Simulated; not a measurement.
Born–Oppenheimer molecular dynamics of CH₈BNSi (12 atoms, charge 0, multiplicity 1). It starts from a relaxed structure.

Computed with RKS CAM-B3LYP/STO-3G.

```yaml
ensemble: NVE (velocity Verlet)
time_step: 0.25 fs
steps_asked: 600
starting_velocities_drawn_for: 300 K
seed: 17614
```

Frames 5 fs apart, positions in Å, forces in eV/Å.

Velocities at 42.5 fs (Å/ps):

```
B -2.19 4.33 -4.34
N 1.34 -7.45 7.00
Si -1.58 1.15 -4.08
C 1.33 2.69 5.08
H 8.61 -8.53 8.26
H 5.04 -7.38 10.26
H 1.76 -5.17 -1.27
H -4.34 13.44 -15.25
H 0.35 8.80 12.20
H -1.01 -0.22 0.93
H 12.87 -16.89 -1.56
H 9.71 8.98 -11.02
```

```xyz
12
Properties=species:S:1:pos:R:3:forces:R:3 time_fs=42.5 energy_less_start_eV=0.140 T=192
B 0.096 -0.356 2.216 -0.68 0.89 -0.01
N 0.566 -0.404 0.938 0.24 0.37 -0.82
Si 0.320 0.702 -0.429 -0.48 0.37 0.57
C -0.589 -0.150 -1.793 0.25 0.36 0.44
H 0.347 -1.146 3.002 0.33 -0.70 0.47
H -0.590 0.532 2.472 -0.40 0.41 0.37
H 1.187 -1.183 0.728 0.74 -0.98 -0.37
H 1.585 1.152 -0.943 0.15 0.01 0.14
H -0.475 1.788 0.080 0.17 0.11 -0.01
H -0.643 0.462 -2.672 0.31 0.53 -0.80
H -0.066 -1.057 -2.026 0.11 -0.87 -0.45
H -1.610 -0.355 -1.544 -0.74 -0.51 0.47
12
Properties=species:S:1:pos:R:3:forces:R:3 time_fs=47.5 energy_less_start_eV=0.205 T=142
B 0.082 -0.337 2.210 -0.22 -0.56 2.29
N 0.579 -0.439 0.955 1.02 0.34 -2.92
Si 0.311 0.711 -0.444 0.57 0.28 2.09
C -0.576 -0.143 -1.776 -1.41 -0.94 -1.85
H 0.391 -1.177 3.013 -0.33 0.66 -0.60
H -0.616 0.554 2.550 0.22 -0.25 -0.34
H 1.219 -1.250 0.714 -0.63 0.67 0.38
H 1.562 1.206 -0.989 -0.09 -0.23 0.32
H -0.440 1.813 0.122 0.12 -0.20 -0.20
H -0.605 0.482 -2.701 0.15 -0.46 0.70
H -0.067 -1.097 -2.043 -0.45 0.61 0.14
H -1.646 -0.372 -1.539 1.05 0.09 -0.02
12
Properties=species:S:1:pos:R:3:forces:R:3 time_fs=52.5 energy_less_start_eV=0.260 T=99
B 0.064 -0.326 2.238 1.03 -0.09 -2.22
N 0.601 -0.460 0.933 -1.53 2.30 0.49
Si 0.306 0.719 -0.443 0.91 -1.29 1.80
C -0.581 -0.148 -1.784 0.72 -0.42 -0.14
H 0.389 -1.136 2.964 0.07 -0.76 0.99
H -0.620 0.554 2.569 -0.09 0.18 -0.23
H 1.197 -1.276 0.745 0.32 -0.38 -0.16
H 1.539 1.216 -0.971 0.39 -0.04 0.01
H -0.392 1.814 0.131 -0.44 0.30 0.11
H -0.540 0.460 -2.665 -0.45 0.52 -0.83
H -0.121 -1.090 -2.053 0.47 -0.35 0.06
H -1.580 -0.392 -1.514 -1.39 0.04 0.12
12
Properties=species:S:1:pos:R:3:forces:R:3 time_fs=57.5 energy_less_start_eV=0.194 T=150
B 0.069 -0.323 2.232 1.10 -1.05 -0.95
N 0.604 -0.450 0.914 -0.98 0.72 1.67
Si 0.309 0.720 -0.426 0.53 -0.34 0.79
C -0.586 -0.162 -1.801 -1.02 0.12 -0.27
H 0.368 -1.171 3.042 -0.39 0.86 -0.77
H -0.630 0.577 2.529 0.21 -0.17 -0.21
H 1.189 -1.305 0.755 -0.18 0.52 -0.27
H 1.579 1.207 -0.936 -0.18 -0.16 0.15
H -0.418 1.848 0.146 0.13 -0.52 -0.26
H -0.567 0.483 -2.713 -0.27 -0.65 0.63
H -0.102 -1.123 -2.047 -0.16 0.38 0.07
H -1.653 -0.378 -1.500 1.21 0.28 -0.59
12
Properties=species:S:1:pos:R:3:forces:R:3 time_fs=62.5 energy_less_start_eV=0.129 T=201
B 0.094 -0.336 2.200 -0.87 1.27 -0.37
N 0.589 -0.425 0.921 0.31 -0.52 -0.06
Si 0.317 0.716 -0.404 -0.24 -0.74 -0.86
C -0.600 -0.172 -1.819 1.66 0.57 1.05
H 0.288 -1.095 3.024 0.42 -0.91 0.54
H -0.602 0.577 2.447 0.14 -0.05 0.01
H 1.172 -1.264 0.701 -0.05 0.26 -0.08
H 1.599 1.168 -0.874 0.06 0.04 -0.03
H -0.439 1.801 0.121 -0.21 0.31 0.14
H -0.647 0.426 -2.708 0.44 0.52 -0.81
H -0.094 -1.116 -2.034 -0.21 -0.08 -0.17
H -1.614 -0.336 -1.566 -1.44 -0.67 0.65
12
Properties=species:S:1:pos:R:3:forces:R:3 time_fs=67.5 energy_less_start_eV=0.257 T=102
B 0.104 -0.333 2.170 -1.12 -0.17 2.78
N 0.578 -0.406 0.925 0.99 -0.68 -1.95
Si 0.321 0.707 -0.388 -1.07 0.41 -1.44
C -0.600 -0.169 -1.822 -1.13 0.26 0.16
H 0.277 -1.133 3.037 0.15 0.36 -0.75
H -0.562 0.588 2.376 -0.30 0.36 0.44
H 1.163 -1.196 0.629 0.42 -0.71 0.15
H 1.626 1.135 -0.817 0.01 0.13 -0.13
H -0.487 1.795 0.111 0.24 -0.04 -0.06
H -0.642 0.416 -2.776 0.27 -0.28 0.96
H -0.124 -1.129 -2.056 -0.02 0.04 0.00
H -1.683 -0.392 -1.553 1.56 0.31 -0.18
12
Properties=species:S:1:pos:R:3:forces:R:3 time_fs=72.5 energy_less_start_eV=0.237 T=117
B 0.091 -0.325 2.186 -0.55 1.11 -0.53
N 0.584 -0.403 0.903 0.85 -1.85 0.44
Si 0.318 0.701 -0.384 -0.52 0.78 -2.01
C -0.605 -0.163 -1.817 2.48 -0.63 0.81
H 0.311 -1.151 2.952 0.10 -0.37 0.56
H -0.566 0.645 2.397 0.28 -0.70 0.30
H 1.198 -1.215 0.608 -0.59 0.53 0.62
H 1.646 1.129 -0.789 -0.37 0.09 -0.17
H -0.492 1.793 0.096 0.20 -0.02 0.01
H -0.581 0.404 -2.726 -0.30 0.76 -0.61
H -0.156 -1.133 -2.077 0.28 0.23 0.23
H -1.589 -0.414 -1.536 -1.87 0.08 0.37
12
Properties=species:S:1:pos:R:3:forces:R:3 time_fs=77.5 energy_less_start_eV=0.187 T=156
B 0.071 -0.306 2.197 1.64 -1.67 -1.32
N 0.599 -0.421 0.889 -1.55 0.84 2.59
Si 0.310 0.700 -0.396 0.02 0.04 -1.05
C -0.586 -0.164 -1.799 -1.41 0.62 -0.05
H 0.354 -1.194 2.934 -0.34 0.62 -0.07
H -0.549 0.611 2.497 -0.47 0.48 0.16
H 1.185 -1.225 0.684 0.60 -0.95 -0.22
H 1.604 1.150 -0.805 0.22 0.21 -0.34
H -0.459 1.796 0.088 -0.19 0.24 0.21
H -0.578 0.488 -2.708 -0.19 -0.63 0.72
H -0.122 -1.115 -2.061 0.11 -0.14 -0.05
H -1.665 -0.376 -1.500 1.58 0.35 -0.59
12
Properties=species:S:1:pos:R:3:forces:R:3 time_fs=82.5 energy_less_start_eV=0.232 T=121
B 0.077 -0.309 2.185 -0.24 0.44 0.77
N 0.597 -0.438 0.911 0.11 -0.20 0.12
Si 0.303 0.701 -0.417 0.81 0.63 0.63
C -0.575 -0.159 -1.779 1.41 0.01 -0.22
H 0.340 -1.149 2.938 0.02 -0.29 0.34
H -0.585 0.609 2.602 0.57 -0.70 -0.93
H 1.197 -1.300 0.749 -0.68 1.04 -0.14
H 1.582 1.206 -0.889 -0.25 -0.20 0.06
H -0.452 1.828 0.115 0.15 -0.50 -0.14
H -0.609 0.501 -2.622 0.33 0.38 -1.07
H -0.075 -1.100 -2.046 -0.40 0.25 -0.06
H -1.587 -0.300 -1.536 -1.82 -0.87 0.64
12
Properties=species:S:1:pos:R:3:forces:R:3 time_fs=87.5 energy_less_start_eV=0.256 T=103
B 0.085 -0.315 2.187 0.37 -1.41 1.60
N 0.590 -0.447 0.937 -0.31 1.68 -1.71
Si 0.303 0.706 -0.433 1.12 -0.43 1.76
C -0.563 -0.147 -1.767 -2.68 0.16 -1.45
H 0.321 -1.136 2.992 0.06 -0.03 -0.20
H -0.559 0.539 2.541 -0.81 1.33 -0.03
H 1.152 -1.280 0.761 0.59 -0.72 -0.43
H 1.529 1.229 -0.968 0.28 -0.11 0.15
H -0.434 1.783 0.127 -0.37 0.34 0.15
H -0.581 0.519 -2.664 -0.01 -0.65 0.62
H -0.086 -1.078 -2.055 0.12 -0.33 -0.08
H -1.651 -0.360 -1.507 1.64 0.16 -0.37
12
Properties=species:S:1:pos:R:3:forces:R:3 time_fs=92.5 energy_less_start_eV=0.222 T=128
B 0.092 -0.336 2.220 -1.11 1.48 -0.12
N 0.584 -0.439 0.936 0.63 -0.21 -1.00
Si 0.310 0.709 -0.435 0.08 0.05 1.64
C -0.581 -0.139 -1.779 1.64 -1.38 -0.58
H 0.318 -1.146 3.026 0.02 -0.05 0.06
H -0.617 0.631 2.433 0.86 -1.15 0.10
H 1.155 -1.296 0.705 -0.28 0.59 0.10
H 1.527 1.224 -1.009 0.22 -0.07 0.30
H -0.473 1.778 0.153 0.20 -0.14 -0.25
H -0.558 0.461 -2.665 -0.48 0.66 -0.76
H -0.092 -1.082 -2.069 0.14 0.28 0.23
H -1.556 -0.426 -1.510 -1.94 -0.06 0.29
12
Properties=species:S:1:pos:R:3:forces:R:3 time_fs=97.5 energy_less_start_eV=0.228 T=124
B 0.085 -0.338 2.249 1.27 -0.90 -2.62
N 0.584 -0.428 0.921 -0.19 -0.10 1.12
Si 0.320 0.712 -0.423 -0.33 -0.05 0.22
C -0.592 -0.151 -1.804 -1.31 -0.02 -0.20
H 0.318 -1.156 3.059 -0.07 0.22 -0.16
H -0.563 0.578 2.369 -0.87 1.06 0.96
H 1.149 -1.257 0.648 0.12 -0.12 0.21
H 1.570 1.200 -0.979 -0.14 -0.10 0.35
H -0.483 1.763 0.136 0.12 0.20 -0.07
H -0.630 0.472 -2.732 -0.08 -0.48 0.85
H -0.057 -1.068 -2.051 0.03 -0.26 -0.21
H -1.647 -0.451 -1.510 1.44 0.54 -0.46
```

Of the whole run (150 fs, mean temperature of the second half 151 K): The conserved energy stayed within 0.071 meV per atom of its start (net change 0.038 meV per atom), so the integration is sound. Over the second half the temperature averaged 0.50 of the 300 K drawn at the start: a run that starts near a minimum puts about half its kinetic energy into the potential. A run of 0.15 ps of so small a system gives no equilibrium averages. Limits of this set-up: minimal basis.

Run time: 15 min on 1 thread of Arm Neoverse V1, with other jobs on the host, peak memory 0.087 GiB.
